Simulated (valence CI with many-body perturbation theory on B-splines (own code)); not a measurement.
# Db XXXIII: key properties

Method: relativistic CI+MBPT: five valence electrons over a frozen Dirac-Fock core [Xe] 4f14, radial functions for each j: 7 s, 7 p, 8 d, 6 f, 4 g, 1 h, with the one-electron correlation potential Σ1, the two-electron term Σ2, the three-electron term Σ3, Breit, model QED; selected CI, second order for the rest (own B-spline code, finite nucleus).

No measured spectrum was set against this ion. As an estimate, large intervals hold to a few tenths of a per cent, small ones and those within an open d or f shell to about a per cent. Only levels of the ground parity were solved; by the run's estimate the other parity begins above the list, which can be wrong where configurations are misplaced.

Levels are named by their leading jj configuration (3d3/2^4 stands for four electrons in 3d with j = 3/2), which in mixed levels can hold well under half, so a name can repeat and another be missing.

Rates and lifetimes use the calculated energies. Strong lines usually hold to 10 to 20 %, long lifetimes can be off by a factor of two.

(1) What is the ground level?

(2) What is the ionisation energy?

(3) How well does LS coupling describe the low levels?

Results:

(1) (5d3/2^4 5d5/2) J=5/2, composition 26 % 5d5 2D + 24 % 5d5 4P + 19 % 5d5 2F, g = 1.261.

(2) 1023.5 eV; NIST lists 1022 ± 4 eV (theoretical).

(3) Among the lowest 20 levels the leading LS term, summed over configurations, holds 49 % on average. For single configurations the figures are 49 % in LS and 98 % in jj coupling. Terms mix most in the J = 5/2 level at 0.00 eV, where the leading one holds 26 %.

Cost: the run behind this needed 5.4 min of wall time on one thread of Arm Neoverse V1. The host was shared with other jobs, which can slow a run.
